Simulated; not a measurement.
The inner images of a band of C₃H₁₀BNO (16 atoms, charge 0, multiplicity 1) are given out of order.

Level of theory: RKS r2SCAN/STO-3G.

First end point:

```xyz
16
Properties=species:S:1:pos:R:3
C -1.764 -0.863 0.825
N -0.783 0.132 0.330
B 0.496 -0.150 -0.205
C 1.030 -1.640 -0.342
O 1.370 0.834 -0.647
C 0.906 2.217 -0.533
H -2.714 -0.811 0.259
H -1.340 -1.871 0.706
H -1.996 -0.704 1.896
H -1.137 1.105 0.420
H 2.038 -1.656 -0.775
H 0.385 -2.251 -0.988
H 1.081 -2.150 0.631
H -0.004 2.409 -1.140
H 0.691 2.507 0.518
H 1.717 2.868 -0.911
```

Last end point:

```xyz
16
Properties=species:S:1:pos:R:3
C -1.817 -0.871 0.689
N -0.805 0.128 0.271
B 0.512 -0.148 -0.167
C 1.060 -1.636 -0.266
O 1.411 0.841 -0.541
C 0.933 2.222 -0.461
H -2.732 -0.802 0.069
H -1.392 -1.879 0.575
H -2.111 -0.732 1.748
H -1.166 1.100 0.343
H 2.096 -1.647 -0.627
H 0.464 -2.249 -0.957
H 1.045 -2.146 0.708
H 0.654 2.513 0.574
H 1.763 2.876 -0.791
H 0.062 2.408 -1.123
```

Problem. Put them in order from the first end to the last, with their energies above the first end.
A.
```xyz
16
Properties=species:S:1:pos:R:3
C -1.817 -0.953 0.700
N -0.849 0.094 0.297
B 0.474 -0.125 -0.158
C 1.062 -1.599 -0.277
O 1.359 0.871 -0.531
C 0.953 2.274 -0.469
H -2.719 -0.939 0.058
H -1.338 -1.939 0.607
H -2.143 -0.819 1.750
H -1.258 1.045 0.381
H 2.093 -1.579 -0.651
H 0.474 -2.222 -0.966
H 1.073 -2.116 0.692
H -0.079 2.452 -0.112
H 1.647 2.816 0.205
H 1.045 2.716 -1.482
```
B.
```xyz
16
Properties=species:S:1:pos:R:3
C -1.806 -0.896 0.719
N -0.830 0.116 0.251
B 0.492 -0.141 -0.185
C 1.052 -1.625 -0.296
O 1.394 0.851 -0.541
C 0.941 2.239 -0.453
H -2.737 -0.868 0.121
H -1.358 -1.896 0.622
H -2.077 -0.736 1.781
H -1.212 1.080 0.312
H 2.070 -1.628 -0.707
H 0.429 -2.251 -0.950
H 1.091 -2.125 0.682
H 0.360 2.457 0.467
H 1.844 2.879 -0.447
H 0.323 2.520 -1.332
```
C.
```xyz
16
Properties=species:S:1:pos:R:3
C -1.773 -0.873 0.802
N -0.771 0.130 0.370
B 0.500 -0.147 -0.187
C 1.032 -1.636 -0.340
O 1.368 0.838 -0.637
C 0.910 2.224 -0.524
H -2.670 -0.861 0.151
H -1.320 -1.874 0.751
H -2.104 -0.688 1.842
H -1.128 1.102 0.466
H 2.052 -1.647 -0.743
H 0.404 -2.230 -1.018
H 1.052 -2.167 0.623
H -0.092 2.385 -0.973
H 0.879 2.566 0.532
H 1.637 2.854 -1.071
```
D.
```xyz
16
Properties=species:S:1:pos:R:3
C -1.798 -0.939 0.728
N -0.805 0.104 0.375
B 0.485 -0.128 -0.160
C 1.056 -1.605 -0.316
O 1.352 0.867 -0.581
C 0.926 2.262 -0.480
H -2.663 -0.932 0.035
H -1.315 -1.926 0.670
H -2.181 -0.791 1.755
H -1.196 1.061 0.483
H 2.088 -1.585 -0.688
H 0.463 -2.204 -1.021
H 1.059 -2.146 0.640
H -0.171 2.412 -0.540
H 1.289 2.712 0.467
H 1.389 2.814 -1.322
```
E.
```xyz
16
Properties=species:S:1:pos:R:3
C -1.786 -0.902 0.766
N -0.781 0.119 0.385
B 0.495 -0.138 -0.170
C 1.042 -1.622 -0.327
O 1.360 0.851 -0.614
C 0.918 2.241 -0.507
H -2.656 -0.897 0.080
H -1.318 -1.897 0.724
H -2.160 -0.731 1.793
H -1.152 1.085 0.490
H 2.073 -1.620 -0.704
H 0.437 -2.212 -1.030
H 1.041 -2.164 0.629
H -0.150 2.389 -0.768
H 1.087 2.641 0.514
H 1.527 2.835 -1.216
```
F.
```xyz
16
Properties=species:S:1:pos:R:3
C -1.806 -0.969 0.698
N -0.833 0.088 0.338
B 0.477 -0.122 -0.157
C 1.069 -1.591 -0.313
O 1.348 0.884 -0.538
C 0.932 2.281 -0.446
H -2.689 -0.955 0.029
H -1.318 -1.950 0.609
H -2.166 -0.845 1.738
H -1.241 1.039 0.446
H 2.100 -1.553 -0.685
H 0.484 -2.199 -1.017
H 1.083 -2.133 0.643
H -0.154 2.439 -0.300
H 1.470 2.775 0.389
H 1.222 2.788 -1.389
```
G.
```xyz
16
Properties=species:S:1:pos:R:3
C -1.808 -0.933 0.723
N -0.849 0.101 0.264
B 0.476 -0.131 -0.177
C 1.053 -1.609 -0.295
O 1.372 0.864 -0.531
C 0.950 2.262 -0.463
H -2.735 -0.921 0.118
H -1.339 -1.923 0.626
H -2.090 -0.781 1.783
H -1.251 1.056 0.336
H 2.072 -1.598 -0.702
H 0.440 -2.237 -0.956
H 1.094 -2.115 0.680
H 0.103 2.457 0.223
H 1.815 2.858 -0.110
H 0.672 2.627 -1.474
```

Solution. C (+0.006 eV), E (+0.026 eV), D (+0.053 eV), F (+0.077 eV), A (+0.086 eV), G (+0.063 eV), B (+0.020 eV).

The run took 6.7 min on 1 thread of Intel(R) Xeon(R) Platinum 8488C (Sapphire Rapids) (shared host), peak memory 0.17 GiB.
